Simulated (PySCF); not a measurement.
Run record: geometry optimisation, `[O+]#[C-]->[Au][N]([SiH3])[SiH3]` (Au(CO)(N(SiH3)2)).

Computed with PBE0-D3(BJ)/def2-SVP geometry optimisation, gas phase, def2 core potentials past Kr (PySCF 2.14.0). Start geometry: GFN2-xTB. A driver script takes a list of jobs; this job's settings line and coordinates (Å) are shown.

Input:
```
{"job": {"xc": "PBE0", "basis": "def2-SVP", "d3": "d3bj", "grid": 1, "maxiter": 30, "shake": 0.03, "kind": "geom"}, "charge": 0, "multiplicity": 1}
Au     0.058740    -0.060620     1.820300
C     -0.028170    -0.007550     3.612000
O     -0.085710    -0.029190     4.731090
N      0.103250     0.014950    -0.141440
Si     0.015700     1.440080    -1.110370
Si    -0.027350    -1.444190    -1.062860
H      1.241260     1.486560    -1.934980
H      0.096430     2.610340    -0.164270
H     -1.178680     1.552800    -1.862480
H     -1.217320    -1.519540    -1.874210
H     -0.058120    -2.585680    -0.080380
H      1.195430    -1.540710    -1.881410
```

Output:
```
step   0  E = -885.69726644  max force = 0.046105
step   1  E = -885.71183545  max force = 0.008740
step   2  E = -885.71244163  max force = 0.004085
step   3  E = -885.71259372  max force = 0.001526
step   4  E = -885.71264229  max force = 0.000749
step   5  E = -885.71267250  max force = 0.000357
step   6  E = -885.71267864  max force = 0.000274
optimisation converged
```

Energies in Eh; «max force» is the largest Cartesian gradient component in Eh/bohr.

Problem. Give the first gradient maximum in eV/Å.

Solution. With 1 Eh/bohr = 51.422 eV/Å, 2.371 eV/Å.

Summary of the converged run: final energy -885.71268 Eh after 6 steps; dipole 3.21 D.

Problem. Estimate the wall time. Hardware: Arm Neoverse V2, one thread, shared host with 96 logical CPUs at a one-minute load of 16. And the peak memory of the process?

Solution. About 63 s, with 0.54 GiB resident at the peak, the Python interpreter and its libraries included.
Labels such as C1 count atoms from 1, the log's own numbers from 0.
